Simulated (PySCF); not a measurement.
Compound: C6H6F5 (charge +1).
Structure used (PBE0-D3(BJ)/def2-SVP), in Å, numbered top down from 1:
```
atom  x, y, z in Å
C1     2.728    0.496   -0.145
C2     1.338    0.117   -0.083
C3     0.788   -0.715    0.912
C4    -0.539   -1.040    0.972
C5    -1.636   -0.628    0.020
F6    -2.594   -1.548    0.049
F7    -1.184   -0.503   -1.239
C8    -2.241    0.744    0.451
F9    -2.554    0.691    1.735
F10   -3.297    1.013   -0.266
F11   -1.314    1.684    0.270
H12    3.368    0.070    0.637
H13    3.112    0.256   -1.159
H14    2.784    1.607   -0.146
H15    0.671    0.517   -0.856
H16    1.449   -1.102    1.693
H17   -0.899   -1.643    1.815
```

The closed-shell ground state was solved at several levels (PySCF, density fitting, gas phase, non-relativistic).

```tsv
level	basis functions	total energy (Eh)	HOMO (eV)	LUMO (eV)	gap (eV)
B3LYP/pcJ-1	357	-731.1342	-14.47	-9.87	4.60
KT3/pcSseg-2	480	-741.0485	-13.13	-10.40	2.73
PBE0/pcSseg-1	217	-730.3165	-14.70	-9.72	4.98
```

Question: Estimate the row for wB97X-D/def2-SVPD, a basis of 283 functions; the other rows only guide the guess.

Answer: Total energy -730.3958 Eh, HOMO -16.58 eV, LUMO -7.91 eV, gap 8.67 eV.

Question: Over all these levels, which gives the widest orbital gap and which the narrowest?

Answer: wB97X-D/def2-SVPD (range-separated hybrid) has the widest, 8.67 eV, and KT3/pcSseg-2 (GGA) the narrowest, 2.73 eV. Functional and basis both differ between the two, so the spread mixes both effects.

One conformer stands for the species.

wB97X-D is run here without its empirical dispersion term; that term would change no orbital, density or response property at a fixed geometry.

Wall times with 17 atoms in the input: PBE0/pcSseg-1 NMR shielding, 33 s; TDDFT wB97X-D/def2-SVPD, 60 s; B3LYP/pcJ-1 indirect spin-spin coupling, 1.9 min; KT3/pcSseg-2 NMR shielding, 2 min. They ran on 2 threads of Intel Xeon Platinum 8488C. This isn't a like-for-like benchmark. The hosts were shared, so the times are rough.
